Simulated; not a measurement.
Reactions of C2H8BClSi, SMILES `CBC([SiH3])Cl`.

Isolated molecules relaxed with PBE0-D4/def2-TZVP; ΔE leaves out vibrations. CBS: MP2 limit from def2 TZ/QZ plus the TZ coupled-cluster correction, frozen cores. This one scheme is used for every species, atoms too. Functionals use def2-TZVPP. No spin–orbit coupling; open shells (•) take unrestricted orbitals. Spin–orbit coupling would lower the free atoms: a little for B, C, Cl, Si. def2 core potentials past Kr. Bonds to Br, Se, Sn are less sure, by a few kJ/mol each and by 10 to 20 or more in all where they break to atoms, as the def2 sets lack core-valence functions. Scalar relativity is left out up to krypton. One conformer a species, not always the lowest. Close contacts that the SMILES don't draw, and that count in the energies: Se···B 2.35 Å in `CBC[SeH]`; Br···B 2.46 Å in `CBC(Cl)Br`.

| reaction | PBE0-D4 (eV) | B2PLYP (eV) | r2SCAN-D4 (eV) | MP2/CBS(def2) (eV) | CCSD(T)/CBS(def2) (eV) |
| --- | --- | --- | --- | --- | --- |
| `CBC([SiH3])Cl` + H₂ → `BC([SiH3])Cl` + CH₄ | -0.14 | -0.22 | -0.12 | -0.11 | -0.15 |
| `CBC([SiH3])Cl` + `OB([SiH3])Cl` → `CBB([SiH3])Cl` + `OC([SiH3])Cl` | 2.56 | 2.63 | 2.59 | 2.78 | 2.65 |
| `CBC([SiH3])Cl` + `[OH][SnH]([OH])[OH]` → `C[O][SnH]([OH])[OH]` + `BC([SiH3])Cl` | 1.19 | 1.14 | 1.19 | 1.24 | 1.17 |
| `CBC([SiH3])Cl` → `CC([SiH3])BCl` | -1.16 | -1.17 | -1.16 | -1.22 | -1.17 |
| `CBC([SiH3])Cl` + `[SiH3]CC[SeH]` → `CBC[SeH]` + `[SiH3]CC([SiH3])Cl` | -0.14 | -0.07 | -0.13 | -0.16 | -0.12 |
| `CBC([SiH3])Cl` + `OB1CC1` → `CC1CB1O` + `BC([SiH3])Cl` | 0.58 | 0.56 | 0.61 | 0.56 | 0.55 |
| `CBC([SiH3])Cl` + HBr → `CBC(Cl)Br` + SiH₄ | 0.52 | 0.49 | 0.49 | 0.49 | 0.52 |
| `CBC([SiH3])Cl` → `BCC[SiH2]Cl` | -0.93 | -0.98 | -0.93 | -1.03 | -0.98 |
| `CBC([SiH3])Cl` + HCl → `[SiH3]C(Cl)Cl` + `BC` | 1.06 | 0.98 | 1.05 | 1.02 | 1.03 |
| `CBC([SiH3])Cl` → B• + 2 C• + Cl• + 8 H• + Si• | 47.22 | 46.53 | 47.29 | 47.38 | 46.97 |

Largest T1 diagnostic: 0.014, for `[OH][SnH]([OH])[OH]`.

Wall-clock times of runs on species here (2 to 14 atoms): PBE0-D4/def2-TZVPP single point (22 runs), 0.05 to 7.5 s each on 2 to 4 threads, plus one NVIDIA H100 GPU for one of the runs; PBE0-D4/def2-TZVP vibrational analysis (16 runs), 0.15 s to 8.7 min each on 2 to 4 threads. They ran on various AMD EPYC, Arm Neoverse and Intel Xeon processors (where recorded). Some hosts and some GPUs were shared, and the program was a development build.
